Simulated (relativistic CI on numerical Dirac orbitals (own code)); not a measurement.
Inner-shell lines of Ra LXVII

Computed by Dirac-Coulomb-Breit CI, separate exchange-only KLI orbitals for each configuration, a model potential for QED, valence Slater integrals scaled by 0.85 (own radial code, finite nucleus).

CI space (outside the closed core 1s2 2s2 3s2 3p6): 2p6 3d4, 2p5 3d5, 2p5 3d4 4s. Levels of other configurations are missing.

The table holds the strongest lines. The upper levels have an inner-shell vacancy. Auger decay, open to those above the ionisation limit, is not computed, and radiative decays to configurations outside the model are missing too. Absolute energies can be off by a few tenths of a per cent, and at this charge the scaling can make term splittings too narrow, so close lines can change order. LS names give the leading component, which can be well under half, for lower levels too. Brackets number the levels in order of energy.

| λ (Å) | Upper | Lower | A (s⁻¹) | gA (s⁻¹) |
| --- | --- | --- | --- | --- |
| 0.972923 | 2p5 3d5 3H°_6 [146] | 2p6 3d4 3H_6 [22] | 2.41e+15 | 3.14e+16 |
| 0.972586 | 2p5 3d5 3G°_5 [150] | 2p6 3d4 3G_5 [23] | 2.20e+15 | 2.43e+16 |
| 0.972488 | 2p5 3d5 1G°_4 [163] | 2p6 3d4 1G_4 [28] | 2.78e+15 | 2.50e+16 |
| 0.972228 | 2p5 3d5 3G°_5 [107] | 2p6 3d4 3H_5 [10] | 3.50e+15 | 3.85e+16 |
| 0.972178 | 2p5 3d5 3F°_4 [131] | 2p6 3d4 3F_4 [17] | 3.44e+15 | 3.10e+16 |
| 0.972137 | 2p5 3d5 1I°_6 [112] | 2p6 3d4 1I_6 [11] | 2.91e+15 | 3.78e+16 |
| 0.972048 | 2p5 3d5 3F°_3 [69] | 2p6 3d4 3F_3 [5] | 3.45e+15 | 2.42e+16 |
| 0.97178 | 2p5 3d5 1G°_4 [65] | 2p6 3d4 3F_4 [3] | 4.43e+15 | 3.98e+16 |
| 0.971719 | 2p5 3d5 3F°_3 [167] | 2p6 3d4 1G_4 [28] | 3.87e+15 | 2.71e+16 |
| 0.971424 | 2p5 3d5 3G°_4 [117] | 2p6 3d4 3H_5 [10] | 3.78e+15 | 3.41e+16 |
| 0.971215 | 2p5 3d5 3D°_3 [173] | 2p6 3d4 3F_4 [32] | 4.79e+15 | 3.36e+16 |
| 0.971133 | 2p5 3d5 3F°_4 [158] | 2p6 3d4 3G_5 [23] | 4.12e+15 | 3.71e+16 |
| 0.971087 | 2p5 3d5 3G°_5 [121] | 2p6 3d4 1I_6 [11] | 2.22e+15 | 2.44e+16 |
| 0.970874 | 2p5 3d5 3G°_5 [160] | 2p6 3d4 3H_6 [22] | 4.90e+15 | 5.39e+16 |
| 0.97066 | 2p5 3d5 3D°_3 [157] | 2p6 3d4 5D_4 [20] | 3.53e+15 | 2.47e+16 |
| 0.791915 | 2p5 3d5 3H°_6 [428] | 2p6 3d4 3H_6 [22] | 3.23e+15 | 4.20e+16 |
| 0.79186 | 2p5 3d5 3F°_4 [440] | 2p6 3d4 1G_4 [28] | 2.87e+15 | 2.58e+16 |
| 0.791768 | 2p5 3d5 3G°_5 [318] | 2p6 3d4 1I_6 [11] | 3.29e+15 | 3.62e+16 |
| 0.791708 | 2p5 3d5 3G°_5 [473] | 2p6 3d4 3F_4 [32] | 2.79e+15 | 3.06e+16 |
| 0.791424 | 2p5 3d5 3F°_4 [475] | 2p6 3d4 3F_4 [32] | 2.71e+15 | 2.44e+16 |

The run behind this took 1.4 s of wall time on one thread (processor not recorded).
